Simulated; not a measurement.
A made-up structure of CH$_{3}$OSSi (charge -1), closed shell:

O1  (-1.534, 0.460, -0.706)
C2  (-0.279, -0.376, -0.735)
Si3  (1.034, 0.023, 0.784)
S4  (-0.093, -1.597, -2.114)
H5  (-1.437, 1.086, 0.176)
H6  (0.288, 1.076, 1.634)
H7  (2.020, -0.671, 0.961)
(Å)

It is relaxed with PBE-D4/def2-SVPD and then PBE0-D4/def2-TZVPD. Atoms count as bonded within 1.22 times the sum of their covalent radii (H–H: 0.88 Å). The end point is not checked to be a true minimum.

Task: Does its bonding change? (A judgement: the text doesn't fix the answer.)

Result: Computed: No: no bond forms or breaks.

Where it ends: The first stage lowers the energy by 2.86 eV in 11 steps. It ends as CH₃OSSi ([OH][C]([SiH2])[S]), total charge -1:
| atom | x (Å) | y (Å) | z (Å) |
| --- | --- | --- | --- |
| O1 | -1.4157 | 0.3393 | -0.5756 |
| C2 | -0.2173 | -0.2884 | -0.6940 |
| Si3 | 1.1884 | 0.4247 | 0.3824 |
| S4 | -0.0860 | -1.4337 | -1.8811 |
| H5 | -1.3307 | 0.8966 | 0.2127 |
| H6 | 0.2273 | 0.9174 | 1.4936 |
| H7 | 1.6339 | -0.8559 | 1.0622 |

Labels in which every atom is bracketed show which atoms are joined, not bond orders.

For scale, one of the runs: PBE0-D4/def2-TZVPD relaxation, 193 basis functions, launched by `dft run in.yaml --threads 2 --pin off --events-out ev --progress --plain --max-ram 4352MiB`. Hardware: 2 CPU threads of an Arm Neoverse V2, shared host. Wall time about 64 s.
